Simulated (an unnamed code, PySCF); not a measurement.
C₂H₈FNSi, SMILES [SiH2](F)[C@@H](C)N. Atoms are numbered in the order given.

```xyz
13

C      1.4934     1.1984     0.8492
C      0.8843    -0.0005     0.1133
N      0.8044    -1.1536     1.0197
Si    -0.8841     0.3796    -0.4265
F     -1.5303    -1.0190    -0.9860
H      0.9102     1.4396     1.7521
H      2.5250     0.9718     1.1707
H      1.5392     2.0913     0.2048
H      1.4952    -0.1869    -0.7999
H      0.4382    -1.9684     0.5227
H      1.7392    -1.4132     1.3469
H     -1.7106     0.8415     0.7156
H     -0.9196     1.3680    -1.5371
```

Geometry optimised at TPSSh-D3(BJ)/def2-SVP. The structure was generated by enumeration; whether it is a known compound was not checked. One conformer was computed; it need not be the lowest.

Two levels are set side by side: PBE-D3(BJ)/def2-SVP (unnamed code) and TPSSh-D3(BJ)/def2-SVP (PySCF). Each level has its own optimised geometry; the coordinates shown are those of the second. Frequencies come from the Hessian of PySCF at each geometry. Differences are taken from unrounded values.

```
quantity                            TPSSh-D3(BJ)  PBE-D3(BJ)  PBE-D3(BJ) minus TPSSh-D3(BJ)
----------------------------------  ------------  ----------  -----------------------------
mean bond length (Å)                       1.331       1.338                          0.008
bond C1–C2 (Å)                             1.533       1.532                         -0.001
bond C2–N3 (Å)                             1.469       1.466                         -0.003
bond C2–Si4 (Å)                            1.888       1.895                          0.007
bond Si4–F5 (Å)                            1.639       1.650                          0.011
bond C1–H6 (Å)                             1.102       1.109                          0.008
bond C1–H7 (Å)                             1.104       1.112                          0.008
bond C1–H8 (Å)                             1.102       1.110                          0.007
bond C2–H9 (Å)                             1.114       1.124                          0.009
bond N3–H10 (Å)                            1.022       1.028                          0.006
bond N3–H11 (Å)                            1.024       1.030                          0.006
bond Si4–H12 (Å)                           1.484       1.501                          0.017
bond Si4–H13 (Å)                           1.487       1.504                          0.017
highest harmonic wavenumber (cm⁻¹)          3533        3479                            -54
mean harmonic wavenumber (cm⁻¹)             1363        1324                            -39
zero-point energy (kcal/mol)               64.31       62.48                          -1.83
```

Exact exchange shortens and stiffens bonds; PBE has none. Differences between two approximate levels are no errors against the true value.
